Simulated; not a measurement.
Ideal-gas functions of CH5BS2, SMILES `CSBS` at 298.15 K and 1 bar, from a frequency run at PBE0-D4/def2-TZVP.

Molar mass 92.0 g/mol, point group Cs (symmetry number 1), electronic degeneracy 1, moments of inertia 26.13, 270.759, 293.678 u Å². Harmonic wavenumbers (cm⁻¹, unscaled): 51, 135, 167, 289, 416, 660, 738, 799, 852, 891, 966, 994, 1119, 1348, 1468, 1471, 2646, 2690, 3076, 3170, 3175.

Use S(trans) = R[1.5 ln M + 2.5 ln T − 1.1517]; rotational temperatures θ = 24.2544 K / I; S(rot) = R[ln(√π/σ · √(T³/θAθBθC)) + 1.5]; for each mode x = 1.438777 ν̃/T, S = R[x/(eˣ − 1) − ln(1 − e⁻ˣ)] and H = RT x/(eˣ − 1); 1 cm⁻¹ = 0.0119627 kJ/mol; R = 8.31446 J/(mol·K).

Q: By hand: the entropy, in J/(mol·K).

A: Translation 165.2. Rotation: θ = 0.9282, 0.0896, 0.0826 K, giving 109.0. Vibration, mode by mode: 19.99, 12.02, 10.33, 6.19, 3.79, 1.49, 1.11, 0.87, 0.71, 0.61, 0.45, 0.40, 0.24, 0.09, 0.06, 0.06, 0.00, 0.00, 0.00, 0.00, 0.00, in all 58.4. Electronic 0.0. Sum 332.6 J/(mol·K).

Q: By hand: H − E and G − E in kJ/mol, counted from the electronic energy.

A: Zero-point energy ½ × 27121 × 0.0119627 = 162.2; thermal vibration 8.9; translation, rotation and pV give 4 RT = 9.9. H − E = 181.0 kJ/mol, and G − E = 181.0 − 298.15 × 332.6/1000 = 81.8 kJ/mol.

Vibration gives 18 % of the entropy, 32.0 J/(mol·K) of it from the modes under 150 cm⁻¹: soft modes count most, and the harmonic formula is weakest for them. The sum counts one conformer and one mirror image; others add a mixing term.

Wall times of runs on this molecule (9 atoms): PBE0-D4/def2-TZVP relaxation, 2.7 min; PBE0-D4/def2-TZVP vibrational analysis, 3.9 min. They ran on 2 threads of Intel Xeon Platinum 8259CL. The hosts were shared with other jobs. The program was a development build.
